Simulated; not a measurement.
Reactions of C2HCl2FHf, SMILES `C#[C][Hf]([F])([Cl])[Cl]`.

Gas-phase electronic energies from the program, PBE0-D4/def2-TZVP geometries. CCSD(T)/CBS is the MP2 limit (def2-TZVPP, def2-QZVPP) plus CCSD(T) − MP2 in def2-TZVPP, frozen cores. Elements past krypton have def2 core potentials. For Bi, Ge, Hf, Sn outer-core shells are correlated without core-valence functions, which leaves a few kJ/mol of doubt a bond. Scalar relativity is left out up to krypton. Each species was taken in one conformer, which may not be the lowest.

```json
{"reaction": "`C#[C][Hf]([F])([Cl])[Cl]` + `CC(C)[NH][Sn]([Cl])([Cl])[Cl]` → `CC(C)[NH][Hf]([F])([Cl])[Cl]` + `C#[C][Sn]([Cl])([Cl])[Cl]`", "CCSD/CBS(def2) (kJ/mol)": "-48", "CCSD(T)/CBS(def2) (kJ/mol)": "-46"}
{"reaction": "`C#[C][Hf]([F])([Cl])[Cl]` + `[OH][Ge]([F])([F])[F]` → `[OH][Hf]([F])([Cl])[Cl]` + `C#[C][Ge]([F])([F])[F]`", "CCSD/CBS(def2) (kJ/mol)": "-90", "CCSD(T)/CBS(def2) (kJ/mol)": "-88"}
{"reaction": "`C#[C][Hf]([F])([Cl])[Cl]` + `[CH3][Bi]([F])[Cl]` → `C#[C][Hf]([Cl])([Cl])[Cl]` + `[CH3][Bi]([F])[F]`", "CCSD/CBS(def2) (kJ/mol)": "56", "CCSD(T)/CBS(def2) (kJ/mol)": "54"}
{"reaction": "`C#[C][Hf]([F])([Cl])[Cl]` + `[NH2][GeH2][NH2]` → `[NH2][Hf]([F])([Cl])[Cl]` + `C#[C][GeH2][NH2]`", "CCSD/CBS(def2) (kJ/mol)": "-54", "CCSD(T)/CBS(def2) (kJ/mol)": "-53"}
```

Largest T1 diagnostic: 0.015, for `[CH3][Bi]([F])[F]`.

Wall times of runs on species here: PBE0-D4/def2-TZVP vibrational analysis (13 runs), 41 s to 3.9 min each. They ran on 2 to 4 threads of various AMD EPYC, Arm Neoverse and Intel Xeon processors (where recorded), plus one NVIDIA H100 GPU for 2 of the runs. Some shared hosts and GPUs; development build.
